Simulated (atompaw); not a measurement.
**Plane-wave convergence, PAW (atompaw) potential for Ce (Z = 58)**

* Element: Ce
* Generator: atompaw 4.2.0.5
* Type: PAW
* Functional: LDA (PW92)
* Relativity: scalar-relativistic
* Frozen core: [Kr] 4d10
* Valence charge: 12
* Reference configuration: 4f1 5s2 5p6 5d1 6s2 6p0
* Partial waves: 5s (bound): rc 2.50 bohr; 6s (bound): rc 3.00 bohr; 5p (bound): rc 2.00 bohr; 6p (bound, empty): rc 3.00 bohr; 5d (bound): rc 3.00 bohr; 5d channel at 1.7 Ry: rc 3.00 bohr; 4f (bound): rc 1.05 bohr; 4f channel at 0.1 Ry: rc 1.05 bohr
* Local potential: bessel scheme, radius 2.65 bohr
* Core correction: smooth core density matched at 2.85 bohr
* Augmentation charge: besselshape compensation charge, radius 2.20 bohr; PAW radius 3.00 bohr; waves and projectors: custom rrkj gramschmidtortho

The pseudo-atom Hamiltonian at the reference potential is diagonalised in spherical Bessel functions j_l(qr) that vanish at 20 bohr, with q² up to the cutoff. All-electron valence levels (Ry): 5s -2.9935, 6s -0.2853, 5p -1.7127, 6p -0.1036, 5d -0.2337, 4f -0.4126.

Problem. How do the lowest levels (Ry) of each channel move with the cutoff, and are there ghosts?

Solution.

```tsv
cutoff (Ry)	s #1	s #2	p #1	p #2	p #3	d #1	d #2	f #1	Σ f·Δε (mRy)
8	-2.9920	-0.2754	-1.6688	-0.0805	0.0548	-0.2302	0.0432	0.0927	795.8
21	-2.9935	-0.2852	-1.7125	-0.1034	0.0468	-0.2337	0.0426	0.0926	506.9
45	-2.9935	-0.2853	-1.7127	-0.1036	0.0468	-0.2337	0.0426	0.0925	505.3
70	-2.9935	-0.2853	-1.7127	-0.1036	0.0468	-0.2337	0.0426	-0.0440	368.7
120	-2.9935	-0.2853	-1.7127	-0.1036	0.0468	-0.2337	0.0426	-0.4098	3.0
230	-2.9935	-0.2853	-1.7127	-0.1036	0.0468	-0.2337	0.0426	-0.4124	0.3
400	-2.9935	-0.2853	-1.7127	-0.1036	0.0468	-0.2337	0.0426	-0.4126	0.0
```

Result: no extra level below or beside the all-electron valence levels (s, p, d, f tested); 10 mRy is reached at 110 Ry and 1 mRy at 180 Ry.

Time and hardware: the atompaw run behind this took 12 s (wall time) on one thread (processor not recorded).
